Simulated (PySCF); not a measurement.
Match the calculated data to a structure.

All candidates are C6H11N.

| technique | computed result |
| --- | --- |
| Dipole | 1.03 D [PBE0/def2-SVPD] |
| Rotational structure | rotational constants A, B, C: 7.155, 1.432, 1.356 GHz [GFN2-xTB] |
| UV, first state | lowest singlet excitation: 5.96 eV (208 nm, f = 0.010) [TDDFT PBE0/def2-SVPD] |
| Triplet | lowest triplet excitation (Tamm–Dancoff): 5.79 eV [TDA PBE0/def2-SVPD] |
| Polarisability | 77.6 au [PBE0/def2-SVPD] |

Electronic properties: PySCF, gas phase, density fitting. Levels stand in brackets. One conformer (not necessarily the lowest) at the GFN2-xTB geometry, without solvent, vibrations or thermal averaging.

Question: Which candidate is it?
A. `C=C1CC[C@@H]1CN`
B. `[H]/N=C1/CCC[C@H]1C`
C. `CCN[C@]12C[C@H]1C2`

Answer: C. It is `CCN[C@]12C[C@H]1C2`. Numbering: `[CH3:1][CH2:2][NH:3][C@:4]12[CH2:5][C@H:6]1[CH2:7]2`. Its formula, C6H11N, gives 2 degrees of unsaturation: 2 rings and 0 π bonds in the structure found. By its constants the optimised geometry is an asymmetric top.

The others, at the same levels:
- `C=C1CC[C@@H]1CN` fails: its computed lowest singlet excitation is 5.72 eV (217 nm, f = 0.030) (against 5.96 eV), lowest triplet excitation (Tamm–Dancoff) is 4.26 eV (against 5.79 eV) and rotational constant A is 3.821 GHz (against 7.155 GHz).
- `[H]/N=C1/CCC[C@H]1C` fails: its computed lowest singlet excitation is 5.08 eV (244 nm, f = 0.002) (against 5.96 eV), lowest triplet excitation (Tamm–Dancoff) is 4.36 eV (against 5.79 eV) and static isotropic polarisability is 75.5 au (against 77.6 au).

Each candidate is one conformer, not necessarily the lowest. The conformers computed, where there is a choice (atom-mapped SMILES and torsion angles):
- `[CH3:1][CH2:2][NH:3][C@:4]12[CH2:5][C@H:6]1[CH2:7]2`: C1–C2–N3–C4 179°, C2–N3–C4–C5 -97°
- `[CH2:1]=[C:2]1[CH2:3][CH2:4][C@@H:5]1[CH2:6][NH2:7]`: C4–C5–C6–N7 -168°, H–N7–C6–C5 -57°, H–N7–C6–C5 62°

The conformers of `[H]/N=C1/CCC[C@H]1C` aren't listed.

Timing: 3 timed runs behind this (TDDFT PBE0/def2-SVPD; inputs of 18 atoms) needed 33 to 98 s of wall time each, on one thread of various Arm Neoverse and Intel Xeon processors. The hosts were shared, so the times are rough.
